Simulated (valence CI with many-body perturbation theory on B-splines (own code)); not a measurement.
Values are calculated unless marked as measured or tabulated.
**Sensitivity of CI+MBPT for Sg II**

Method: configuration interaction combined with many-body perturbation theory (CI+MBPT): five valence electrons over a frozen Dirac-Fock core [Rn] 5f14, a basis of 6 s, 6 p, 5 d, 5 f, 1 g functions for each j, with the one-electron correlation potential Σ1 (screened to all orders), the two-electron term Σ2, the three-electron term Σ3, Breit, model QED; selected single and double excitations, second order for the rest, scaled by the run's own slope (own B-spline code, finite nucleus).

For open d shells near neutrality this method errs by about 400 cm⁻¹ on average, and by 1,000 to 3,000 in the worst levels. Among the levels kept, up to 1700 cm⁻¹ of a level comes from second order outside the variational space, and about a tenth of that is noise between levels of different J, which matters for small intervals.

The reference run has the lowest level 6d³7s² ⁴F_3/2 and an ionisation energy of 16.6623 eV. Its largest variational space holds 10000 state functions.

Names give the largest LS component (configuration and term), which can be under half, so a name can repeat, a term be missing and a line seem to break the LS rules; names also repeat where a configuration has a term twice. Letters in brackets count levels of one name in rising energy.

Changed runs:
A. QED terms on → off
B. correlating orbitals by l 3 3 3 3 1 → 4 4 0 0 0
C. shift of the energy in Σ1 (hartree) 0 → -0.3
D. Davidson tolerance 2e-05 → 0.03 (bad on purpose)

Excitation energies of the reference run in cm⁻¹, and shifts in cm⁻¹:

```
                 Level  Reference        A        B        C        D
      6d⁴7s ⁶D_1/2 [a]       5044     +226    -1175     +141      +93
         6d³7s² ⁴F_5/2       6928      -31      +38      -45      -96
         6d³7s² ⁴P_3/2       8599      +91     -900      +37      -19
         6d³7s² ⁴F_7/2      11084      -29     +350      -57     -108
          6d⁴7s ⁶D_3/2      12767     +178     -772      +75      -35
      6d⁴7s ⁶D_1/2 [b]      13065     +107     -680      +28      +67
         6d³7s² ²G_9/2      13178      -25     +667      -60      -53
          6d⁴7s ⁶D_5/2      14608     +244    -1338     +115      -39
         6d³7s² ⁴P_5/2      17076      +39     -498      -23     -109
          6d⁴7s ⁶D_7/2      17416     +230     -993      +94      -65
          6d⁴7s ⁶D_9/2      18452     +175     -102      +55      -57
         6d³7s² ²G_7/2      19224     +0.4     +835      -62     -127
Ionisation energy (eV)    16.6623  +0.0253  -0.0284  -0.0611  +0.0205
```

Cost: 5 timed runs behind this needed 95 s to 2.7 min of wall time each (median 2.7 min), on one thread of Arm Neoverse V1. The hosts were shared with other jobs, which can slow a run.
